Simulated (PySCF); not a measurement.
**Dipole response of Po⁻ (polonium, charge -1)**

[Xe] 4f14 5d10 6s2 6p5, 2P determinant. Calculation: PySCF 2.14, in def2-QZVPPD with the def2 core potential (60 electrons); a scalar-relativistic core potential. Coupled (time-dependent) response in atomic units; α is the mean over directions.

```json
{"method": "UHF", "mean α (bohr³)": "101.0", "α xx, yy, zz": "79.89, 111.6, 111.6", "C₆ (like pair)": "1665", "S(−4)": "3332"}
{"method": "PBE0", "mean α (bohr³)": "113.7", "α xx, yy, zz": "89.70, 125.7, 125.7", "C₆ (like pair)": "1929", "S(−4)": "4456"}
```

S(−4) is the Cauchy moment in α(ω) = α(0) + S(−4) ω² + …

Spin-orbit coupling is absent.

α(iu) at UHF:

```json
{"u (hartree)": "0", "α(iu) (bohr³)": "101.0"}
{"u (hartree)": "0.0500", "α(iu) (bohr³)": "93.66"}
{"u (hartree)": "0.100", "α(iu) (bohr³)": "78.72"}
{"u (hartree)": "0.200", "α(iu) (bohr³)": "52.39"}
{"u (hartree)": "0.300", "α(iu) (bohr³)": "36.15"}
{"u (hartree)": "0.500", "α(iu) (bohr³)": "20.09"}
{"u (hartree)": "0.750", "α(iu) (bohr³)": "11.82"}
{"u (hartree)": "1.00", "α(iu) (bohr³)": "7.989"}
{"u (hartree)": "1.50", "α(iu) (bohr³)": "4.586"}
{"u (hartree)": "2.00", "α(iu) (bohr³)": "3.088"}
{"u (hartree)": "3.00", "α(iu) (bohr³)": "1.733"}
{"u (hartree)": "5.00", "α(iu) (bohr³)": "0.7793"}
```

For an ion, C₆ is the dispersion term alone; charge-induced terms of lower order in 1/R come first.

The components differ because the open shell of this determinant is not spherical; for a pure term their mean is the scalar polarisability.

Energies and moments cover only the electrons outside the core potential. Spin-orbit coupling, absent here, splits the open shell strongly.
